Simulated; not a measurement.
Reactions of `F[CH2][AlH][GeH3]`.

Program: an electronic-structure code. Geometries: PBE0-D4/def2-TZVP. ΔE: electronic, gas phase. CCSD(T)/CBS adds triple-zeta CCSD(T) − MP2 to the extrapolated MP2 energy (def2 sets, frozen cores). For Ga, Ge outer-core shells are correlated without core-valence functions, which leaves a few kJ/mol of doubt a bond. Scalar relativity is left out up to krypton. Each species was taken in one conformer, which may not be the lowest. Close contacts that the SMILES don't draw, and that count in the energies: O···B 1.68 Å in `BCO`.

(1) Order these by ΔE at CCSD(T)/CBS, lowest first. (Estimate.)
A. `F[CH2][AlH][GeH3]` + `BCO` → `B[CH2][GeH3]` + `[OH][AlH][CH2]F`
B. `F[CH2][AlH][GeH3]` + `C=CCO` → `C=C[CH2][GeH3]` + `[OH][AlH][CH2]F`
C. `F[CH2][AlH][GeH3]` + `[NH2][GeH2][F]` → `[F][GeH2][NH][GeH3]` + `F[CH2][AlH2]`
D. `F[CH2][AlH][GeH3]` + `B[CH2][GaH][CH3]` → `B[CH2][AlH][GeH3]` + `[CH3][GaH][CH2]F`
E. `F[CH2][AlH][GeH3]` + `C#CC[SiH3]` → `C#[C][AlH][GeH3]` + `FCC[SiH3]`

Largest T1 diagnostic: 0.013, for `C#[C][AlH][GeH3]`.

Answers

(1) A (-2.32 eV), B (-1.97 eV), E (-0.80 eV), D (-0.07 eV), C (+0.25 eV).

Wall times of runs on species here: PBE0-D4/def2-TZVP vibrational analysis (11 runs), 45 s to 3.4 min each. They ran on 2 to 4 threads of various AMD EPYC, Arm Neoverse and Intel Xeon processors, plus one NVIDIA H100 GPU for one of the runs. Shared hosts and GPUs; development build.
